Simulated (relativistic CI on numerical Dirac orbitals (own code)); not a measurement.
Radial Dirac CI calculation of Mt2+.

Command:

```sh
python run_levels.py task.json out
```

Input:

```
atom Mt  Z=109  charge=2  electrons=107
nucleus A=277  rms_radius_fm=6.0196
hamiltonian dirac-coulomb  breit=on  qed=on  c_scale=1
orbitals kli  potential=per-configuration
slater_scale 1
correlation none
mixing on
grid step=0.04 r_max=107.9
scf mixing=0.1 start=green max_iterations=150 tolerance=2e-08 node_fill=0.05
configurations
  [Rn] 5f14 6d5 7s2
  [Rn] 5f14 6d6 7s
  [Rn] 5f14 6d7
end
```

Output:

```
SCF 1: [Rn] 5f14 6d5 7s2
 iter      energy (Ha)   residual   last orbital (Ha)
    1    -43858.780778   3.24e+00     -1.85399
    2    -43879.138317   2.79e+00     -1.65796
    3    -43921.352756   7.13e-01     -1.01231
    4    -43921.519738   7.22e-01     -1.01845
    5    -43921.740592   6.94e-01     -1.00835
    6    -43924.546690   5.26e-02     -1.13162
    7    -43924.562980   4.72e-02     -1.13701
    8    -43924.562794   1.98e-02     -1.13466
    9    -43924.563890   1.60e-02     -1.13665
   10    -43924.568017   6.07e-04     -1.14043
   11    -43924.568132   2.30e-04     -1.14070
   12    -43924.568198   3.85e-05     -1.14069
   13    -43924.568184   2.94e-05     -1.14070
   14    -43924.568191   7.60e-07     -1.14071
   15    -43924.568191   4.59e-07     -1.14071
   16    -43924.568191   4.59e-08     -1.14071
   17    -43924.568191   3.16e-08     -1.14071
   18    -43924.568191   2.18e-09     -1.14071
SCF 2: [Rn] 5f14 6d6 7s
 iter      energy (Ha)   residual   last orbital (Ha)
    1    -43857.626912   3.24e+00     -1.85399
    2    -43878.404167   2.80e+00     -1.65312
    3    -43921.211152   7.13e-01     -0.99536
    4    -43921.517568   7.29e-01     -1.00567
    5    -43923.255311   4.61e-01     -1.01785
    6    -43924.565184   6.04e-02     -1.08693
    7    -43924.578014   6.64e-02     -1.09144
    8    -43924.580301   2.65e-02     -1.08560
    9    -43924.581138   2.41e-02     -1.08604
   10    -43924.587241   1.46e-03     -1.09138
   11    -43924.586678   4.14e-03     -1.09093
   12    -43924.587701   2.89e-05     -1.09161
   13    -43924.587706   3.57e-05     -1.09162
   14    -43924.587699   2.25e-06     -1.09164
   15    -43924.587698   8.48e-07     -1.09164
   16    -43924.587698   5.90e-07     -1.09164
   17    -43924.587698   1.51e-08     -1.09164
SCF 3: [Rn] 5f14 6d7
 iter      energy (Ha)   residual   last orbital (Ha)
    1    -43856.387426   3.25e+00     -2.52507
    2    -43877.590354   2.80e+00     -2.14389
    3    -43921.022183   7.11e-01     -0.93150
    4    -43921.337089   7.25e-01     -0.94595
    5    -43924.453334   2.14e-01     -1.02270
    6    -43924.514270   1.40e-01     -1.00687
    7    -43924.541999   5.43e-02     -0.96823
    8    -43924.552633   3.05e-02     -0.97321
    9    -43924.561800   4.25e-03     -0.98487
   10    -43924.561842   4.19e-03     -0.98468
   11    -43924.561269   1.28e-04     -0.98272
   12    -43924.561240   2.10e-05     -0.98267
   13    -43924.561245   3.82e-06     -0.98268
   14    -43924.561246   1.27e-06     -0.98269
   15    -43924.561246   6.05e-07     -0.98269
   16    -43924.561246   7.08e-09     -0.98269
orbital energies (Ha): 5f5/2 -2.9189  5f7/2 -2.7409  6s -5.0800  6p1/2 -3.8296  6p3/2 -2.5887  6d3/2 -1.1999  6d5/2 -1.1036  7s -1.1407
configuration averages (Ha): Dirac-Coulomb, Breit, QED
  6d5 7s2                     -43924.568191   71.483799   51.393080
  6d6 7s                      -43924.587698   71.482421   51.390654
  6d7                         -43924.561246   71.481104   51.388351
levels: no., configuration, term, J, E (cm-1), weight
   1 6d5 7s2                4P   5/2              0.0  0.23
   2 6d6 7s                 6D   9/2            497.4  0.75
   3 6d6 7s                 6D   7/2           8581.5  0.81
   4 6d6 7s                 6D   3/2           9723.7  0.42
   5 6d6 7s                 6D   5/2           9739.4  0.48
   6 6d6 7s                 6D   1/2          12580.0  0.54
   7 6d5 7s2                6S   5/2          14795.3  0.36
   8 6d6 7s                 2D   3/2          15485.2  0.22
   9 6d7                    4F   9/2          18748.5  0.46
  10 6d6 7s                 4D   7/2          18810.7  0.22
  11 6d6 7s                 6D   3/2          20892.2  0.43
  12 6d5 7s2                4G   5/2          21068.3  0.21
  13 6d5 7s2                4P   1/2          21707.7  0.28
  14 6d5 7s2                4G   7/2          22249.7  0.25
lowest total energy -43801.940671 Ha
end: converged
```

Against the reference input this run has: SCF mixing 0.1, grid step 0.04. The reference run ends at -43801.941871 Ha with Breit and QED terms.

With so few configurations and no correlation, terms lie too far apart (by 10 to 50 % or more near neutrality), their order can be wrong, and levels of other configurations are missing. Terms and fine structure of an open d or f shell near neutrality can be off by tens of per cent either way.

Run time about 0.21 s of CPU on one thread of Neoverse-V2 (shared host).
